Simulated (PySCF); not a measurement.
Compound: [(OMe)3Ti]2O, C6H18O7Ti2 (singlet state).
Cartesian coordinates in Å at the PBE0-D3(BJ)/def2-SVP level; atoms count from 1:
```
atom  x, y, z in Å
Ti1   -1.7261    0.2529    0.3384
O2    -1.5122   -0.6813   -1.1733
C3    -1.0263   -0.5953   -2.4683
O4    -3.1718   -0.2778    1.2199
C5    -4.5184   -0.3868    1.5038
O6    -1.7757    1.9669   -0.1010
C7    -1.0341    3.1306   -0.2492
O8    -0.2244    0.0038    1.3042
Ti9    1.4341   -0.2667    0.6630
O10    2.6664    0.0161    1.9060
C11    3.5725   -0.3526    2.8813
O12    1.5155   -1.9409    0.0986
C13    0.8465   -3.0842   -0.3139
O14    1.6253    0.8369   -0.7321
C15    2.2572    1.2900   -1.8731
H16   -0.9366    0.4547   -2.8012
H17   -0.0260   -1.0590   -2.5421
H18   -1.6983   -1.1215   -3.1692
H19   -4.6674   -0.7689    2.5296
H20   -5.0185   -1.0860    0.8087
H21   -5.0291    0.5909    1.4304
H22   -1.2688    3.8469    0.5574
H23   -1.2719    3.6177   -1.2114
H24    0.0490    2.9166   -0.2251
H25    3.9476   -1.3798    2.7176
H26    4.4410    0.3300    2.8844
H27    3.1105   -0.3139    3.8841
H28    1.3089   -3.4913   -1.2306
H29   -0.2149   -2.8664   -0.5261
H30    0.8968   -3.8661    0.4640
H31    1.6557    2.0792   -2.3599
H32    3.2500    1.7181   -1.6434
H33    2.3992    0.4755   -2.6075
```

Method: PySCF, PBE0-D3(BJ)/def2-SVP geometry optimisation, gas phase.

Problem. Which atoms are bound to Ti1, and at what distances?

Solution. 4 atoms: O6 1.770 Å, O4 1.774 Å, O2 1.790 Å, O8 1.803 Å. The nearest atom not counted as bound is C3, at 3.01 Å (others tie with it).

Problem. List the angles at Ti1.

Solution. 
```
    angle  degrees  distance of the outer atoms (Å)
O4–Ti1–O6    113.0                             2.96
O4–Ti1–O8    111.8                             2.96
O2–Ti1–O4    111.2                             2.94
O2–Ti1–O6    107.4                             2.87
O6–Ti1–O8    106.9                             2.87
O2–Ti1–O8    106.3                             2.88
```

Problem. What is the shape at Ti1?

Solution. Tetrahedral: angles from 106.3° to 113.0°; τ4 = (360° − α − β)/141° = 0.96 with α and β the two widest (0 for a square, 1 for a tetrahedron). The Ti–O distances aren't all alike: 1.770 to 1.803 Å.

Problem. What are the other bond lengths?

Solution. O2–C3 and 5 like bonds 1.384 Å. (A selection.)

Problem. Give some angles away from the centre.

Solution. Ti1–O2–C3 143.0°, Ti1–O4–C5 157.0°, Ti1–O6–C7 145.4°, Ti1–O8–Ti9 126.7°, O10–Ti9–O12 110.0°, Ti9–O10–C11 155.3°, Ti9–O12–C13 148.5°, Ti9–O14–C15 153.6°.

Problem. What are the rotational constants (commonest isotopes, rigid rotor)?

Solution. A = 535.7, B = 284.1, C = 272.4 MHz: a near-prolate asymmetric top.

Point group: C1 (no symmetry element, even within 0.4 Å). Charge 0, singlet. Not checked by PBE0-D3(BJ)/def2-SVP frequencies.

Run time: the PBE0-D3(BJ)/def2-SVP geometry optimisation behind this (33 atoms in its input) took 24 min (wall time) on 2 threads of AMD EPYC 9R45, with a peak memory of 4 GiB. The host was shared, so the time is rough.
